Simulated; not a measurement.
Ts, configuration [Rn] 5f14 6d10 7s2 7p5 (a chosen configuration; the ground configuration is not known).

Method: non-relativistic Kohn-Sham, r2SCAN, spin-polarised, spherical densities, point nucleus; open shells are filled with parallel spins first (spin-orbit coupling, left out, can overturn this in heavy ions); meta-GGA in the generalised Kohn-Sham scheme; relativity is left out, which matters for an element this heavy; computed with a radial shooting solver on a logarithmic mesh with Libxc functionals.

Energy parts (eV):
part                       energy
total                 -1235570.53
kinetic                1235380.00
electron-nucleus      -2924031.20
Hartree                 470584.05
exchange-correlation    -17503.37

Orbitals (lengths in bohr, moments of r in powers of bohr; <r^-3> diverges for s and p1/2; r(90%) holds 90 % of the orbital's charge):
orbital  occ.  eigenvalue (eV)  r(90%)  <r^-3>      <r>   <1/r>
1s up       1        -165618.7  0.0229       -  0.01291   116.4
1s down     1        -165618.7  0.0229       -  0.01291   116.4
2s up       1        -30227.84  0.0819       -  0.05355   27.89
2s down     1        -30227.84  0.0819       -  0.05355   27.89
2p up       3        -29462.45  0.0725   59510  0.04504   27.94
2p down     3        -29462.44  0.0725   59510  0.04504   27.94
3s up       1        -8301.908   0.190       -   0.1309   11.22
3s down     1        -8301.906   0.190       -   0.1309   11.22
3p up       3        -7908.588   0.183   14170   0.1235   11.20
3p down     3        -7908.582   0.183   14170   0.1235   11.20
3d up       5        -7173.686   0.163    2639   0.1061   11.17
3d down     5        -7173.678   0.163    2639   0.1061   11.17
4s up       1        -2427.516   0.380       -   0.2680   5.337
4s down     1        -2427.508   0.380       -   0.2680   5.337
4p up       3        -2230.716   0.379    4113   0.2647   5.269
4p down     3        -2230.706   0.379    4113   0.2647   5.269
4d up       5        -1860.672   0.374   723.9   0.2554   5.145
4d down     5        -1860.661   0.374   723.9   0.2554   5.145
4f up       7        -1339.574   0.352   208.5   0.2336   4.975
4f down     7        -1339.564   0.352   208.5   0.2336   4.975
5s up       1        -641.8225   0.723       -   0.5174   2.666
5s down     1        -641.7993   0.723       -   0.5174   2.666
5p up       3        -552.7191   0.742    1193   0.5274   2.587
5p down     3        -552.6947   0.742    1193   0.5274   2.587
5d up       5        -389.6861   0.786   191.8   0.5500   2.423
5d down     5        -389.6592   0.786   191.8   0.5500   2.423
5f up       7        -177.1966   0.892   44.71   0.6027   2.131
5f down     7        -177.1624   0.892   44.71   0.6026   2.132
6s up       1        -126.0567    1.46       -    1.043   1.260
6s down     1        -126.0042    1.46       -    1.043   1.259
6p up       3         -93.8570    1.56   265.6    1.109   1.176
6p down     3         -93.8140    1.56   265.4    1.109   1.176
6d up       5         -40.4310    1.90   32.90    1.313  0.9837
6d down     5         -40.3546    1.89   32.99    1.310  0.9852
7s up       1         -14.1027    3.57       -    2.489  0.5039
7s down     1         -13.4126    3.59       -    2.493  0.5045
7p up       3          -6.9284    4.29   29.88    2.939  0.4239
7p down     2          -6.2670    4.35   29.49    2.966  0.4210

The highest occupied level is 7p down at -6.267 eV. Summed over all electrons, <r^2> = 107.4 bohr^2, which gives a Langevin (diamagnetic) susceptibility term of -85.1 x 10^-6 cm^3/mol. Virial ratio -V/T = 2.00015. The density falls to 0.001 e/bohr^3 at r = 4.98 bohr. The electron density at the nucleus is 1.165e+06 e/bohr^3. The spin density at the nucleus is -0.0987 e/bohr^3 (1s -0.0644, 2s 0.0099, 3s 0.0294, 4s 0.0219, 5s 0.0514, 6s 0.2864, 7s -0.4334).

Time and hardware: the calculation behind this took 0.27 s of wall time on one thread (processor not recorded).
